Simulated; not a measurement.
Charge is removed step by step from the 5d down level of Th2+, starting from [Xe] 4f14 5d(up 5, down 5) 5f1 6s2 6p6 6d1. Method: non-relativistic Kohn-Sham, PBE, spin-polarised, spherical densities, point nucleus; open shells are filled with parallel spins first (spin-orbit coupling, left out, can overturn this in heavy ions); relativity is left out, which matters for an element this heavy; computed with a radial shooting solver on a logarithmic mesh with Libxc functionals.

| removed (e) | E - E(0) (eV) | eigenvalue (eV) | E minus straight line (eV) |
|---|---|---|---|
| 0 | 0.000 | -105.21 | 0.000 |
| 0.1 | 10.603 | -106.86 | -0.760 |
| 0.2 | 21.372 | -108.52 | -1.355 |
| 0.3 | 32.308 | -110.20 | -1.783 |
| 0.4 | 43.412 | -111.89 | -2.043 |
| 0.5 | 54.686 | -113.59 | -2.133 |
| 0.6 | 66.130 | -115.30 | -2.053 |
| 0.7 | 77.746 | -117.03 | -1.800 |
| 0.8 | 89.536 | -118.76 | -1.375 |
| 0.9 | 101.50 | -120.51 | -0.775 |
| 1 | 113.64 | -122.27 | 0.000 |

Removing the whole electron costs 113.64 eV by Delta-SCF, against 105.21 eV from minus the eigenvalue at the starting occupation. Slater's transition state (half an electron removed) gives 113.59 eV. Integrating minus the eigenvalue over the occupation (Janak's theorem) gives 113.64 eV. The mean slope of the eigenvalue, de/dn, is 17.1 eV per electron.

Cost: 11 timed runs behind this needed 0.35 to 0.37 s of wall time each (median 0.36 s), on one thread of Arm Neoverse N1. The hosts were shared with other jobs.
